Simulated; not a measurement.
Minus the highest occupied eigenvalue as an estimate of the ionisation energy, At to At19+. The LB94 potential has the -1/r tail that LDA and GGA lack but no energy functional. Method: non-relativistic Kohn-Sham, LB94 model potential, spin-polarised, spherical densities, point nucleus; open shells are filled with parallel spins first (spin-orbit coupling, left out, can overturn this in heavy ions); relativity is left out, which matters for an element this heavy; computed with a radial shooting solver on a logarithmic mesh with Libxc functionals.

| species | configuration | HOMO | -e(HOMO) (eV) | <r> (bohr) | IE, NIST (eV) | kind |
|---|---|---|---|---|---|---|
| At | [Hg] 6p5 | 6p down | 10.984 | 2.63 | 9.318 | exp. |
| At+ | [Hg] 6p4 | 6p down | 19.253 | 2.47 | 17.88 | semi-emp. |
| At2+ | [Hg] 6p3 | 6p up | 28.499 | 2.40 | 26.58 | semi-emp. |
| At3+ | [Hg] 6p2 | 6p up | 38.016 | 2.29 | 39.650 | semi-emp. |
| At4+ | [Hg] 6p1 | 6p up | 48.174 | 2.20 | 50.390 | semi-emp. |
| At5+ | [Hg] | 6s | 70.335 | 1.92 | 72 | theory |
| At6+ | [Xe] 4f14 5d10 6s1 | 6s up | 82.633 | 1.87 | 85 | theory |
| At7+ | [Xe] 4f14 5d10 | 5d | 135.64 | 1.08 | 130 | theory |
| At8+ | [Xe] 4f14 5d9 | 5d down | 155.59 | 1.06 | 149 | theory |
| At9+ | [Xe] 4f14 5d8 | 5d down | 176.17 | 1.04 | 169 | theory |
| At10+ | [Xe] 4f14 5d7 | 5d down | 197.36 | 1.02 | 192 | theory |
| At11+ | [Xe] 4f14 5d6 | 5d down | 219.16 | 1.00 | 212 | theory |
| At12+ | [Xe] 4f14 5d5 | 5d up | 243.40 | 0.993 | 236 | theory |
| At13+ | [Xe] 4f14 5d4 | 5d up | 266.15 | 0.978 | 263 | theory |
| At14+ | [Xe] 4f14 5d3 | 5d up | 289.41 | 0.963 | 287 | theory |
| At15+ | [Xe] 4f14 5d2 | 5d up | 313.18 | 0.949 | 311 | theory |
| At16+ | [Xe] 4f14 5d1 | 5d up | 337.48 | 0.935 | 335 | theory |
| At17+ | [Xe] 4f14 | 5p | 437.49 | 0.851 | 452 | theory |
| At18+ | [Kr] 4d10 4f14 5s2 5p5 | 5p down | 464.47 | 0.842 | 481 | theory |
| At19+ | [Kr] 4d10 4f14 5s2 5p4 | 5p down | 491.96 | 0.832 | 510 | theory |

Reference values: NIST Atomic Spectra Database (exp. = measured, semi-emp. = semi-empirical, theory = theoretical value adopted there). Relativity is left out here, which matters for elements this heavy. Open shells are spherical and high-spin; term and fine-structure splittings are not resolved.

Timing: 20 timed runs behind this took 0.31 to 6.7 s of wall time each (median 0.37 s), on one thread (processor not recorded).
